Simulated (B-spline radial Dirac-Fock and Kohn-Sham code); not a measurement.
**EELS cross sections of the Mc N2 (4p1/2) edge**

System: the free moscovium atom, configuration [Rn] 5f14 6d10 7s2 7p3 (predicted ground configuration). These are calculated numbers from a radial atomic solver; the model is the first Born approximation with generalised oscillator strengths from a Dirac-Hartree-Slater potential (longitudinal and transverse terms; continuum final states only, so no white lines or fine structure). The edge is taken at 3121.7 eV (orbital energy of the model).

Partial cross sections σ(β, Δ) in barn, integrated over a window Δ above the edge and up to the collection semi-angle β, for parallel illumination:

| E₀ (kV) | β (mrad) | Δ = 25 eV | Δ = 50 eV | Δ = 100 eV | Δ = 200 eV | Δ = 300 eV |
| --- | --- | --- | --- | --- | --- | --- |
| 60 | 5 | 0.0172 | 0.0349 | 0.0705 | 0.135 | 0.193 |
| 60 | 20 | 0.236 | 0.483 | 0.985 | 1.90 | 2.73 |
| 60 | 50 | 0.945 | 1.98 | 4.27 | 8.33 | 12.0 |
| 80 | 10 | 0.0853 | 0.173 | 0.347 | 0.666 | 0.954 |
| 100 | 10 | 0.103 | 0.209 | 0.418 | 0.801 | 1.15 |
| 100 | 50 | 1.02 | 2.14 | 4.74 | 9.30 | 13.4 |
| 120 | 5 | 0.0336 | 0.0678 | 0.135 | 0.257 | 0.368 |
| 120 | 10 | 0.121 | 0.244 | 0.486 | 0.933 | 1.34 |
| 120 | 50 | 1.04 | 2.19 | 4.91 | 9.65 | 14.0 |
| 200 | 20 | 0.437 | 0.894 | 1.83 | 3.55 | 5.14 |
| 200 | 50 | 1.09 | 2.33 | 5.52 | 10.9 | 15.8 |
| 200 | 100 | ? | ? | ? | ? | ? |
| 300 | 5 | 0.0924 | 0.185 | 0.366 | 0.701 | 1.01 |
| 300 | 10 | 0.247 | 0.500 | 0.999 | 1.93 | 2.79 |

Q: Give the row for 200 kV and 100 mrad.

A: 2.01 b for 25 eV, 4.40 b for 50 eV, 12.2 b for 100 eV, 24.7 b for 200 eV, 35.9 b for 300 eV.
